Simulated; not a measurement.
Reaction (redistribution): `[CH3][GeH]([NH2])[F]` + `N[SiH](N)Cl` → `[CH3][GeH]([NH2])[NH2]` + `N[SiH](F)Cl`

Computed with an electronic-structure code on PBE0-D4/def2-TZVP structures; ΔE is electronic, products minus reactants. CCSD(T)/CBS adds triple-zeta CCSD(T) − MP2 to the extrapolated MP2 energy (def2 sets, frozen cores). For Ge outer-core shells are correlated without core-valence functions, which leaves a few kJ/mol of doubt a bond. Scalar relativity is left out up to krypton. One conformer a species, not always the lowest.

```json
{"species": "`[CH3][GeH]([NH2])[F]`", "CCSD(T)/CBS(def2) energy (Eh)": "-2272.33936"}
{"species": "`N[SiH](N)Cl`", "CCSD(T)/CBS(def2) energy (Eh)": "-861.39897"}
{"species": "`[CH3][GeH]([NH2])[NH2]`", "CCSD(T)/CBS(def2) energy (Eh)": "-2228.42583"}
{"species": "`N[SiH](F)Cl`", "CCSD(T)/CBS(def2) energy (Eh)": "-905.31614"}
```

Problem. Work out ΔE.

Solution. ΔE = (-2228.42583) + (-905.31614) − (-2272.33936) − (-861.39897) = -0.00364 Eh = -9.6 kJ/mol.

Largest T1 diagnostic among the species: 0.011.

In def2-TZVPP, CCSD(T) changes the Hartree–Fock value by −6.1 kJ/mol (the triples alone add −0.2 kJ/mol) and MP2 changes it by −6.2 kJ/mol.

Wall times of runs on species here (7 to 12 atoms): PBE0-D4/def2-TZVPP single point (4 runs), 2.7 to 5.5 s each; PBE0-D4/def2-TZVP vibrational analysis (3 runs), 1.8 to 2.4 min each. They ran on 2 to 4 threads of Arm Neoverse V1 or Intel Xeon Platinum 8259CL (where recorded). Some hosts were shared, and the program was a development build.
